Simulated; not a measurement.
The plutonium ion Pu48+, 46 electrons, occupied as [Kr] 4d10. Calculated with a radial shooting solver on a logarithmic mesh with Libxc functionals: Dirac Kohn-Sham, relativistic LDA (MacDonald-Vosko exchange, VWN5 correlation), spin-unpolarised, spherical densities, finite nucleus; Fermi nuclear charge, rms radius 5.8948 fm.

Normalised radial functions P(r) = r R(r) (large component), r in bohr:

```
   r/bohr * 4s1/2, o 4d3/2, + 4d5/2 (the largest magnitude, 2.2, reaches the edge; | marks zero, & curves that meet)
 0.000973                             &   *
 0.001237                             &    *
 0.001572                             &    *
 0.001983                             &     *
 0.002521                             &      *
 0.003205                             &      *
 0.004074                             &       *
 0.005179                             &       *
 0.006584                             &      *
  0.00837                             &     *
  0.01064                             +o  *
  0.01353                             |&*
   0.0172                           * |+o
  0.02186                       *     | +o
  0.02757                   *         |   &
  0.03505                 *           |     +o
  0.04455                   *         |        +o
  0.05664                         *   |           +o
    0.072                             |     *        +o
  0.09153                             |              *&
   0.1164                             |          o+   *
   0.1479                             | o+    *
    0.188                  o &        |
    0.239     * o+                    |
   0.3015  * &                        |
   0.3832        +o*                  |
   0.4872                 +o *        |
   0.6193                         & * |
   0.7873                            &*
    1.001                             &
```

4s1/2: eigenvalue -3511.5 eV, 3 radial nodes at r = 0.0150, 0.0624, 0.166 bohr, <r> = 0.292 bohr, 90 % of the charge inside 0.415 bohr. 4d3/2: eigenvalue -2798.3 eV, 1 radial node at r = 0.153 bohr, <r> = 0.304 bohr, 90 % of the charge inside 0.444 bohr. 4d5/2: eigenvalue -2736.4 eV, 1 radial node at r = 0.159 bohr, <r> = 0.312 bohr, 90 % of the charge inside 0.455 bohr.

Time and hardware: the calculation behind this took 0.09 s of wall time on one thread (processor not recorded).
